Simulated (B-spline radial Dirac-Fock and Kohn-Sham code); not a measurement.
**Total conversion coefficients of Np against transition energy**

Calculated with an atomic code on a B-spline grid, using a Dirac-Hartree-Slater potential of the neutral atom with a Latter tail (no hole, which puts coefficients of high multipoles low close above an edge), finite nucleus with surface currents. Subshells within 1 keV of threshold and pair formation are left out.

```
energy (keV)       E1        E3        E5      M2        M3        M4
        19.7     5.84  3.52e+06  4.43e+10   77800  3.72e+07  4.11e+09
          20     5.60  3.20e+06  3.85e+10   72200  3.36e+07  3.65e+09
          42     1.28     54400  5.81e+07    3910    280000  1.20e+07
        45.3     1.05     35000  3.14e+07    2760    174000  6.80e+06
          50    0.807     19800  1.42e+07    1760     93600  3.27e+06
        54.7    0.637     11800  7.00e+06    1170     53600  1.69e+06
        64.9    0.406      4400  1.86e+06     543     18800    490000
         100    0.131       382     75100    82.5      1480     23800
         107    0.109       262     46100    61.9      1010     15000
         128    0.287      98.0     12900    70.4       422      4590
         200    0.101      9.40       601    14.3      56.2       314
         226   0.0762      5.14       269    9.41      33.7       162
         233   0.0711      4.43       220    8.48      29.7       138
         251   0.0601      3.11       137    6.59      22.0      93.8
         271   0.0506      2.19      84.1    5.09      16.2      63.8
         335   0.0319     0.868      23.1    2.54      7.11      23.1
         382   0.0242     0.513      10.8    1.67      4.35      12.8
         500   0.0140     0.196      2.56   0.723      1.66      4.07
         556   0.0114     0.140      1.52   0.526      1.16      2.66
         599  0.00989     0.112      1.07   0.422     0.900      1.99
         720  0.00703    0.0666     0.484   0.247     0.493     0.999
         816  0.00560    0.0482     0.295   0.174     0.332     0.638
        1000  0.00392    0.0295     0.142  0.0991     0.179     0.319
        1040  0.00366    0.0270     0.125  0.0891     0.160     0.280
        1070  0.00348    0.0253     0.114  0.0825     0.147     0.255
        1230  0.00274    0.0186    0.0735  0.0569    0.0983     0.164
        2000  0.00122   0.00676    0.0195  0.0163    0.0263    0.0394
        2150  0.00109   0.00585    0.0163  0.0136    0.0218    0.0323
```

Question: How fast do they fall between 1230 and 2150 keV?

Answer: As powers of the energy: E1 E^-1.66, E3 E^-2.07, E5 E^-2.69, M2 E^-2.57, M3 E^-2.70, M4 E^-2.91. Within one type (E or M) the higher multipoles fall faster.
